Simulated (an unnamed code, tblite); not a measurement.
Complexes of Cu with 10 d electrons: gap (eV) at several levels, gas phase, relaxed structures; the unnamed code, xTB through tblite. Names give formal oxidation states. The structures are stationary points that may keep the symmetry of their start.

```json
{"species": "Cu(AsH3)H (CuAsH4)", "state": "singlet", "geometry": "B3LYP-D4/def2-TZVP", "GFN1-xTB": "3.56", "PBE-D4/def2-SVP": "3.56", "PBE-D4/def2-TZVP": "3.64", "PBE0-D4/def2-SVP": "5.44", "PBE0-D4/def2-TZVP": "5.51"}
{"species": "Cu(THT)(OtBu) (C8H17CuOS)", "state": "singlet", "geometry": "PBE-D4/def2-SVP", "GFN1-xTB": "2.96", "PBE-D4/def2-SVP": "2.72", "PBE-D4/def2-TZVP": "2.76", "PBE0-D4/def2-SVP": "4.98", "PBE0-D4/def2-TZVP": "4.96"}
{"species": "Cu(PH3)(OH) (CuPOH4)", "state": "singlet", "geometry": "B3LYP-D4/def2-TZVP", "GFN1-xTB": "3.54", "PBE-D4/def2-SVP": "3.25", "PBE-D4/def2-TZVP": "3.39", "PBE0-D4/def2-SVP": "5.47", "PBE0-D4/def2-TZVP": "5.59"}
{"species": "Cu(PH3)(SiH3) (CuSiPH6)", "state": "singlet", "geometry": "B3LYP-D4/def2-SVP", "GFN1-xTB": "3.16", "PBE-D4/def2-SVP": "3.71", "PBE-D4/def2-TZVP": "3.50", "PBE0-D4/def2-SVP": "5.45", "PBE0-D4/def2-TZVP": "5.18"}
{"species": "CuCp(PH3) (C5H8CuP)", "state": "singlet", "geometry": "r2SCAN-D4/def2-SVP", "GFN1-xTB": "3.79", "PBE-D4/def2-SVP": "3.91", "PBE-D4/def2-TZVP": "3.92", "PBE0-D4/def2-SVP": "5.63", "PBE0-D4/def2-TZVP": "5.72"}
{"species": "Cu(AsMe3)Me (C4H12AsCu)", "state": "singlet", "geometry": "PBE-D4/def2-SVP", "GFN1-xTB": "3.33", "PBE-D4/def2-SVP": "3.77", "PBE-D4/def2-TZVP": "3.73", "PBE0-D4/def2-SVP": "5.62", "PBE0-D4/def2-TZVP": "5.54"}
{"species": "Cu(NH3)(SMe) (CH6CuNS)", "state": "singlet", "geometry": "PBE0-D4/def2-SVP", "GFN1-xTB": "4.27", "PBE-D4/def2-SVP": "2.18", "PBE-D4/def2-TZVP": "2.30", "PBE0-D4/def2-SVP": "4.15", "PBE0-D4/def2-TZVP": "4.19"}
{"species": "Cu(CNMe)(OH) (C2H4CuNO)", "state": "singlet", "geometry": "PBE0-D4/def2-SVP", "GFN1-xTB": "2.34", "PBE-D4/def2-SVP": "2.75", "PBE-D4/def2-TZVP": "3.03", "PBE0-D4/def2-SVP": "4.91", "PBE0-D4/def2-TZVP": "5.23"}
```

**Question.** Estimate the column for GFN2-xTB.

**Answer.** Cu(AsH3)H (CuAsH4) 2.69; Cu(THT)(OtBu) (C8H17CuOS) 1.93; Cu(PH3)(OH) (CuPOH4) 2.78; Cu(PH3)(SiH3) (CuSiPH6) 2.03; CuCp(PH3) (C5H8CuP) 2.36; Cu(AsMe3)Me (C4H12AsCu) 4.17; Cu(NH3)(SMe) (CH6CuNS) 4.55; Cu(CNMe)(OH) (C2H4CuNO) 2.21.

Over the 8 species that have every level, the mean is 3.37 at GFN1-xTB, 2.84 at GFN2-xTB, 3.23 at PBE-D4/def2-SVP, 3.28 at PBE-D4/def2-TZVP, 5.21 at PBE0-D4/def2-SVP, 5.24 at PBE0-D4/def2-TZVP. Orbital gaps grow with the share of exact exchange and aren't one observable across functionals.

Cost: PBE-D4/def2-TZVP single point in the unnamed code (25 runs, 6 to 28 atoms), 0.85 to 46 s each on 2 to 4 threads, plus one NVIDIA H100 GPU for 7 of the runs; B3LYP-D4/def2-SVP relaxation in the unnamed code (9 atoms), 9.5 s on 4 threads; r2SCAN-D4/def2-SVP relaxation in the unnamed code (15 atoms), 25 s on 2 threads. The times give a sense of scale, and aren't a controlled comparison. The hosts and some GPUs were shared, and the unnamed code was a development build.
